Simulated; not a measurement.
**Nudged elastic band run: Cl₂F₂H₃HfN**

input.yaml

```yaml
crystal:
  periodic: [false, false, false]
  atoms:
    - { symbol: Hf, position_ang: [-0.022643, -0.121836, 0.167038] }
    - { symbol: Cl, position_ang: [-0.415286, 0.381265, 2.455743] }
    - { symbol: F, position_ang: [1.778341, 0.013347, -0.4618] }
    - { symbol: F, position_ang: [-0.691504, 1.481571, -0.615661] }
    - { symbol: Cl, position_ang: [-1.43971, -1.691187, -0.916899] }
    - { symbol: "N", position_ang: [0.970974, -2.141073, 1.104965] }
    - { symbol: H, position_ang: [0.513023, -2.991177, 0.773292] }
    - { symbol: H, position_ang: [1.955215, -2.20578, 0.840245] }
    - { symbol: H, position_ang: [0.931489, -2.15683, 2.125074] }
basis:
  gaussian: { orbitals: def2-SVP }
hamiltonian:
  xc: pbe0
  dispersion: d4
neb:
  order_check: false
  images: 5
  f_tol: 0.03
  max_iterations: 60
  final_atoms:
    - { symbol: Hf, position_ang: [0.22872166, -0.11388258, 0.1101658] }
    - { symbol: Cl, position_ang: [0.72456975, 0.57541163, 2.37249688] }
    - { symbol: F, position_ang: [1.59665865, 0.88547577, -0.74640277] }
    - { symbol: F, position_ang: [-1.48839069, 0.68493032, -0.01910069] }
    - { symbol: Cl, position_ang: [-0.06463773, -1.76893694, -1.62170251] }
    - { symbol: "N", position_ang: [0.60200118, -2.1720859, 1.22257659] }
    - { symbol: H, position_ang: [-0.20361052, -2.79596435, 1.1367935] }
    - { symbol: H, position_ang: [1.37899962, -2.68674344, 0.80156357] }
    - { symbol: H, position_ang: [0.80558708, -2.0399045, 2.21560663] }
  initial_path:
    images:
      - { positions_ang: [[-0.022643, -0.121836, 0.167038], [-0.415286, 0.381265, 2.455743], [1.778341, 0.013347, -0.4618], [-0.691504, 1.481571, -0.615661], [-1.43971, -1.691187, -0.916899], [0.970974, -2.141073, 1.104965], [0.513023, -2.991177, 0.773292], [1.955215, -2.20578, 0.840245], [0.931489, -2.15683, 2.125074]] }
      - { positions_ang: [[-0.00842686, -0.07715217, 0.11418452], [-0.28029369, 0.24692981, 2.59653419], [1.81683052, 0.0074582, -0.51830214], [-0.75588398, 1.53692096, -0.62414414], [-1.35461003, -1.80024708, -0.90045897], [0.95305903, -2.16077635, 0.99776875], [0.46589518, -3.02382131, 0.71348546], [1.91733928, -2.21905536, 0.99351913], [0.82598955, -1.94195671, 2.0994102]] }
      - { positions_ang: [[0.00578928, -0.03246833, 0.06133104], [-0.14530138, 0.11259462, 2.73732538], [1.85532004, 0.00156941, -0.57480428], [-0.82026396, 1.59227091, -0.63262729], [-1.26951007, -1.90930716, -0.88401894], [0.93514407, -2.1804797, 0.8905725], [0.41876736, -3.05646561, 0.65367892], [1.87946357, -2.23233071, 1.14679327], [0.7204901, -1.72708342, 2.0737464]] }
      - { positions_ang: [[0.02000542, 0.0122155, 0.00847756], [-0.01030906, -0.02174057, 2.87811657], [1.89380956, -0.00431939, -0.63130642], [-0.88464394, 1.64762087, -0.64111043], [-1.1844101, -2.01836724, -0.86757891], [0.9172291, -2.20018306, 0.78337626], [0.37163954, -3.08910992, 0.59387238], [1.84158785, -2.24560607, 1.3000674], [0.61499065, -1.51221013, 2.0480826]] }
      - { positions_ang: [[0.0895775, -0.0298172, 0.04237364], [0.23465054, 0.17731017, 2.70957667], [1.79475925, 0.292279, -0.66967187], [-1.08589286, 1.32672402, -0.43377385], [-0.81115265, -1.9352238, -1.11895344], [0.81215313, -2.19081734, 0.92977637], [0.17988952, -2.99139473, 0.77484608], [1.68739177, -2.39265186, 1.13389946], [0.67852279, -1.68810825, 2.10392394]] }
      - { positions_ang: [[0.15914958, -0.07184989, 0.07626972], [0.47961015, 0.3763609, 2.54103677], [1.69570895, 0.58887738, -0.70803732], [-1.28714178, 1.00582717, -0.22643727], [-0.43789519, -1.85208037, -1.37032798], [0.70707715, -2.18145162, 1.07617648], [-0.0118605, -2.89367954, 0.95581979], [1.5331957, -2.53969765, 0.96773152], [0.74205494, -1.86400637, 2.15976529]] }
      - { positions_ang: [[0.22872166, -0.11388258, 0.1101658], [0.72456975, 0.57541163, 2.37249688], [1.59665865, 0.88547577, -0.74640277], [-1.48839069, 0.68493032, -0.01910069], [-0.06463773, -1.76893694, -1.62170251], [0.60200118, -2.1720859, 1.22257659], [-0.20361052, -2.79596435, 1.1367935], [1.37899962, -2.68674344, 0.80156357], [0.80558708, -2.0399045, 2.21560663]] }
```

Launched with:

```bash
$ dft run input.yaml --threads 4 --pin off --max-ram 5120MiB --backend cpu --events-out ev --progress --plain --runs-dir out
```

Output, in part (warnings, iteration lines, the closing report on the highest movable image, with atoms numbered from 0):

```
NEB end point (image 0): max|allowed force component| = 2.466e-2 eV/Å (the criterion of neb.relax_end_points is 1.000e-2)
NEB end point (image 6): max|allowed force component| = 1.292e-2 eV/Å (the criterion of neb.relax_end_points is 1.000e-2)
NEB iter   1: max|band force component| = 6.931e0 eV/Å  barrier→ = 4.0881 eV  barrier← = 3.8485 eV  Δτ_max = 0.2000 Å  (199 SCF iters)
NEB iter   2: max|band force component| = 3.658e0 eV/Å  barrier→ = 1.8336 eV  barrier← = 1.5941 eV  Δτ_max = 0.2000 Å  (173 SCF iters)
NEB iter   3: max|band force component| = 1.438e1 eV/Å  barrier→ = 1.6756 eV  barrier← = 1.4360 eV  Δτ_max = 0.1001 Å  (165 SCF iters)
NEB iter   4: max|band force component| = 4.145e0 eV/Å  barrier→ = 0.6837 eV  barrier← = 0.4441 eV  Δτ_max = 0.2000 Å  (161 SCF iters)
NEB iter   5: max|band force component| = 2.627e0 eV/Å  barrier→ = 0.4112 eV  barrier← = 0.1717 eV  Δτ_max = 0.1993 Å  (160 SCF iters)
NEB iter   6: max|band force component| = 6.856e-1 eV/Å  barrier→ = 0.2725 eV  barrier← = 0.0330 eV  Δτ_max = 0.1769 Å  (159 SCF iters)
NEB iter   7: max|band force component| = 9.374e-1 eV/Å  barrier→ = 0.2396 eV  barrier← = 0.0000 eV  Δτ_max = 0.0897 Å  (158 SCF iters)
NEB iter   8: max|band force component| = 3.315e-1 eV/Å  barrier→ = 0.2322 eV  barrier← = -0.0074 eV  CI = image 5  Δτ_max = 0.1603 Å  (155 SCF iters)
NEB iter   9: max|band force component| = 4.115e-1 eV/Å  barrier→ = 0.2372 eV  barrier← = -0.0024 eV  CI = image 5  Δτ_max = 0.0808 Å  (153 SCF iters)
NEB iter  10: max|band force component| = 3.396e-1 eV/Å  barrier→ = 0.2393 eV  barrier← = -0.0003 eV  CI = image 5  Δτ_max = 0.0611 Å  (151 SCF iters)
NEB iter  11: max|band force component| = 1.923e-1 eV/Å  barrier→ = 0.2396 eV  barrier← = 0.0000 eV  CI = image 5  Δτ_max = 0.0338 Å  (155 SCF iters)
NEB iter  12: max|band force component| = 8.462e-2 eV/Å  barrier→ = 0.2395 eV  barrier← = -0.0000 eV  CI = image 5  Δτ_max = 0.0185 Å  (159 SCF iters)
NEB iter  13: max|band force component| = 4.592e-2 eV/Å  barrier→ = 0.2396 eV  barrier← = 0.0000 eV  CI = image 5  Δτ_max = 0.0208 Å  (158 SCF iters)
NEB iter  14: max|band force component| = 5.480e-2 eV/Å  barrier→ = 0.2395 eV  barrier← = -0.0000 eV  CI = image 5  Δτ_max = 0.0098 Å  (153 SCF iters)
NEB iter  15: max|band force component| = 2.276e-2 eV/Å  barrier→ = 0.2396 eV  barrier← = -0.0000 eV  CI = image 5  Δτ_max = 0.0000 Å  (289 SCF iters)
Total energy: -33306.14029799 eV, -1223.9780802384 hartree
Atom 0 at     0.244280    -0.114638     0.104217 Å, force    -0.002340     0.000683     0.000222 eV/Å
Atom 1 at     0.689633     0.578014     2.376009 Å, force    -0.000516     0.000399     0.000126 eV/Å
Atom 2 at     1.645110     0.860051    -0.727172 Å, force     0.001005    -0.000839     0.001450 eV/Å
Atom 3 at    -1.456679     0.710953    -0.065563 Å, force     0.000804     0.000212    -0.000764 eV/Å
Atom 4 at    -0.049057    -1.773258    -1.623632 Å, force    -0.001055    -0.000635    -0.000133 eV/Å
Atom 5 at     0.589777    -2.171138     1.228109 Å, force     0.014335    -0.007517     0.016829 eV/Å
Atom 6 at    -0.245758    -2.759723     1.189132 Å, force     0.002270     0.003210     0.001509 eV/Å
Atom 7 at     1.323339    -2.725200     0.780248 Å, force    -0.003945     0.001682    -0.007657 eV/Å
Atom 8 at     0.839255    -2.036761     2.210649 Å, force    -0.010557     0.002805    -0.011583 eV/Å
Dipole moment:     0.182441    -1.108648     0.585061 e Å
```

The run converged. The highest image is an end point: on this band no image between the ends rises above it. A vibrational analysis next to that end finds imaginary modes (52i cm⁻¹), so it isn't a minimum. Inner images lie up to 0.005 eV below the lower end, so the ends aren't the lowest states on this path.

Final band:

| image | path coordinate (Å) | energy (eV) |
| --- | --- | --- |
| 0 | 0.00 | 0.000 |
| 1 | 0.73 | -0.005 |
| 2 | 1.45 | 0.032 |
| 3 | 2.18 | 0.143 |
| 4 | 2.91 | 0.218 |
| 5 | 3.63 | 0.240 |
| 6 | 3.75 | 0.240 |

The run took 5.2 min on 4 threads of Intel(R) Xeon(R) Platinum 8175M CPU @ 2.50GHz (Skylake/Cascade Lake) (shared host), peak memory 0.39 GiB.
